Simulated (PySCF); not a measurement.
A TDDFT job was run through a driver script with this input:

```
{"job": {"kind": "uv", "xc": "wB97X-D", "basis": "def2-SVPD", "ip": false, "nstates": 15}, "charge": 0, "multiplicity": 1}
Cu    -0.006132    -0.011960     0.661442
C     -0.034178    -0.005658     2.503346
O     -0.053047     0.001793     3.630253
C      0.033321    -0.020503    -1.309469
F     -0.562314     1.059409    -1.874414
F     -0.579825    -1.092780    -1.868993
F      1.294047    -0.032312    -1.810715
```

The program printed, after the SCF cycles:

```
converged SCF energy = -2090.8580988015

Static polarisability (au): isotropic 50.275, principal 42.201 42.209 66.416

Singlet excitations
state   eV       nm        f      main configurations
  1   3.6840    336.5   0.02434   H->L 0.89, H-1->L 0.10
  2   3.6852    336.4   0.02433   H->L+1 0.89, H-1->L+1 0.10
  3   4.9007    253.0   0.00000   H-2->L 0.50, H-3->L+1 0.49
  4   4.9012    253.0   0.00000   H-3->L 0.49, H-2->L+1 0.49
  5   5.0231    246.8   0.00000   H-4->L 0.50, H-5->L+1 0.48
  6   5.0822    244.0   0.00406   H-3->L+1 0.46, H-2->L 0.45
  7   5.0823    244.0   0.00405   H-2->L+1 0.46, H-3->L 0.45
  8   5.1424    241.1   0.00003   H-5->L+1 0.47, H-4->L 0.45
  9   5.1427    241.1   0.00003   H-5->L 0.46, H-4->L+1 0.46
 10   5.3829    230.3   0.00154   H-1->L 0.87, H->L 0.10
 11   5.3844    230.3   0.00157   H-1->L+1 0.87, H->L+1 0.10
 12   6.2041    199.8   0.08431   H-4->L+1 0.29, H-5->L 0.29, H->L+2 0.26
 13   7.1985    172.2   0.12202   H->L+3 0.92
 14   7.2025    172.1   0.12231   H->L+4 0.92
 15   7.2319    171.4   0.32550   H->L+2 0.56, H-4->L+1 0.16, H-5->L 0.16

Triplet excitations (Tamm-Dancoff, eV): 3.4665 3.4681 4.7079 4.8099
```

Computed with TDDFT wB97X-D/def2-SVPD, vertical, gas phase, core orbitals frozen in the response (PySCF). Isolated species at its PBE0-D3(BJ)/def2-SVP geometry, gas phase.

Task: What is the polarisability anisotropy, √(½[(α1 − α2)² + (α2 − α3)² + (α3 − α1)²])?

Result: 24.21 au.

Task: What transition dipole goes with state 15?

Result: |μ|² = 3f / (2ΔE) = 3 × 0.3255 / (2 × 0.2658) = 1.837 au, so |μ| = 3.45 D.

Task: How many basis functions and electrons does this run hold?

Result: 166 basis functions for 76 electrons in 38 doubly occupied orbitals.

Task: Give the energy of state 13 in hartree, cm⁻¹ and kJ/mol.

Result: 0.26454 hartree, 58060 cm⁻¹, 694.5 kJ/mol.

Task: What is the total energy of state 13 at this geometry?

Result: -2090.85810 + 0.26454 = -2090.59356 hartree.

Task: Which species is it?

Result: Cu(CO)(CF3), `[O+]#[C-]->[Cu][C](F)(F)F` (C2CuF3O), point group C3v.

H and L stand for HOMO and LUMO.

Time: 62 s wall (grids of density and orbitals included); peak memory 0.80 GiB. Hardware: an Arm Neoverse N1 with one thread, shared host.

wB97X-D is run here without its empirical dispersion term; that term would change no orbital, density or response property at a fixed geometry.
